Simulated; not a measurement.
A geometry optimisation was started from the structure below. C2H7Si (intended: SMILES C[SiH]C), all coordinates scaled by 0.88.

```xyz
10

C     -1.3748     0.1865     0.1610
Si     0.0071    -0.7605     0.2316
C      1.3849     0.1534    -0.0152
H     -1.3456     0.7697    -0.5993
H     -2.1567    -0.3561     0.0799
H     -1.4774     0.7290     0.9417
H     -0.0502    -1.7549    -0.5878
H      1.4816     0.3818    -0.9419
H      2.1743    -0.3193     0.2475
H      1.3568     0.9704     0.4825
```
Charge 0, spin multiplicity 2.

What does the optimisation end at, by PBE/def2-TZVP, unrestricted?

After 11 energy evaluations the energy has fallen by 414.4 kJ/mol and the intended bonds are there. The end point (Cs): minimum.

Final geometry:
```xyz
10

C     -1.5632     0.2021     0.1395
Si     0.0043    -0.8424     0.2895
C      1.5717     0.1808     0.0304
H     -1.6265     0.6677    -0.8580
H     -2.4613    -0.4145     0.2834
H     -1.5773     1.0053     0.8901
H     -0.0376    -1.9799    -0.6953
H      1.5717     0.6460    -0.9693
H      2.4691    -0.4482     0.1117
H      1.6489     0.9832     0.7779
```

At the end point <S²> = 0.75. Bonds are judged by distance (1.2 times the sum of covalent radii, 1.32 for bridging hydrogen, 1.5 where pieces are held stiffly; atoms across a flat four-ring of two O, N, S or halogen bridges, and doubly bridged s-block atoms, are not joined).
